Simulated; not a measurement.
C2H8CuF2N2⁺, that is Cu(en)F2 with one electron fewer. Total charge 1; triplet. Geometry r2SCAN-D4/def2-SVP, that of the neutral doublet; atoms count from 1.

```xyz
15

Cu   -1.267    0.985    0.524
N     0.350   -0.040    1.325
C     0.873   -0.987    0.341
C     0.815   -0.325   -1.040
N    -0.540    0.185   -1.247
H     1.043    0.634    1.655
H    -0.101   -0.436    2.152
H     1.898   -1.336    0.561
H     0.220   -1.877    0.347
H     1.507    0.533   -1.063
H     1.148   -1.031   -1.822
H    -1.196   -0.518   -1.591
H    -0.637    1.005   -1.848
F    -2.343    1.981   -0.547
F    -1.772    1.229    2.252
```

At PBE0-D4/def2-TZVP a singlet of charge 1 lies 0.49 eV below the triplet at the same geometry.

(1) Estimate the Mulliken populations from the PBE0/def2-TZVP orbitals of the program.

(2) Where does the spin sit?

(3) And the Mayer bond orders between heavy atoms (over 0.3)?

Results:

(1) 
```
atom  charge (e)  spin (α − β)  d electrons
 Cu1        0.55          0.70         9.36
  N2       -0.30          0.23            –
  C3       -0.19          0.00            –
  C4       -0.19          0.00            –
  N5       -0.30          0.23            –
  H6        0.30          0.00            –
  H7        0.32          0.00            –
  H8        0.20          0.01            –
  H9        0.18          0.00            –
 H10        0.18          0.00            –
 H11        0.20          0.01            –
 H12        0.30          0.00            –
 H13        0.32          0.00            –
 F14       -0.30          0.42            –
 F15       -0.30          0.42            –
```
Mulliken values depend strongly on the basis.

(2) Summed by element: Cu 0.70, N 0.46, C 0.00, H 0.00, F 0.84, of 2 unpaired in all. Largest on single atoms: Cu1 0.70, F15 0.42, F14 0.42.

(3) Cu1–N2 0.58 (2.08 Å); Cu1–N5 0.58 (2.08 Å); Cu1–F14 0.79 (1.82 Å); Cu1–F15 0.79 (1.82 Å); N2–C3 0.94 (1.46 Å); C3–C4 0.98 (1.53 Å); C4–N5 0.94 (1.46 Å).
